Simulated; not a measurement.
The same path of C₂H₈N₂Si (13 atoms, charge 0, multiplicity 1) was run twice with different band settings. Lost on the way: C4–H12. Made: N5–H12.

Method: RKS PBE0/def2-SVP.

Relaxed end points:

```xyz
13
Properties=species:S:1:pos:R:3
C -1.154 1.315 0.144
Si 0.223 0.059 0.052
N 1.623 0.701 0.807
C -0.210 -1.725 -0.197
N 0.497 -0.973 -1.272
H -1.438 1.516 1.189
H -0.854 2.271 -0.313
H -2.046 0.942 -0.381
H 2.492 0.179 0.799
H 1.557 1.323 1.603
H -1.268 -1.985 -0.381
H 0.344 -2.584 0.215
H 0.254 -1.073 -2.250
```

```xyz
13
Properties=species:S:1:pos:R:3
C -1.018 1.372 0.007
Si 0.063 -0.110 0.421
N 1.438 0.533 1.205
C -0.148 -1.794 0.165
N 0.101 -1.198 -1.192
H -1.453 1.796 0.927
H -0.453 2.176 -0.493
H -1.850 1.074 -0.647
H 2.149 -0.080 1.586
H 1.653 1.518 1.297
H -0.757 -2.687 0.287
H 0.956 -1.491 -1.669
H -0.661 -1.142 -1.879
```

Common settings: movable images 5; climbing image yes; spring 5.0 eV/Å²; optimiser quadratic models (default); force threshold 0.05 eV/Å; iteration limit 60; end points relaxed.

| run | start path |
| --- | --- |
| 1 | through a guess of the saddle point |
| 2 | straight line |

(1) What does each run give, and how far can it be trusted?

## Answers

(1) Run 1: converged after 22 iterations, highest image 2.673 eV above the first end. Neighbouring images differ by up to 1.6 eV, so the band resolves the path poorly. A vibrational analysis at the climbing image gives one clearly imaginary mode, 1205i cm⁻¹: a first-order saddle point.
Run 2: converged after 14 iterations, highest image 2.673 eV above the first end. Neighbouring images differ by up to 1.6 eV, so the band resolves the path poorly. Another band between the same ends (5 images) ends at a top of the same energy, where a vibrational analysis finds 1 clearly imaginary mode.
The orbitals stay closed-shell, which can raise the energy where a bond breaks towards radicals; this wasn't checked here.

Wall time of the runs: PBE0/def2-SVP relaxation (2 runs, 13 atoms), 30 to 51 s each; PBE0/def2-SVP vibrational analysis, 98 s; PBE0/def2-SVP path search (2 runs, 13 atoms), 2 to 3.1 min each. They ran on 2 threads of Intel Xeon 6975P-C (Granite Rapids). Launch command: `dft run input.yaml --threads 2 --pin off --max-ram 3072MiB --backend cpu --events-out ev --progress --plain --runs-dir out`. This isn't a like-for-like benchmark. The hosts were shared with other jobs. The program was a development build.
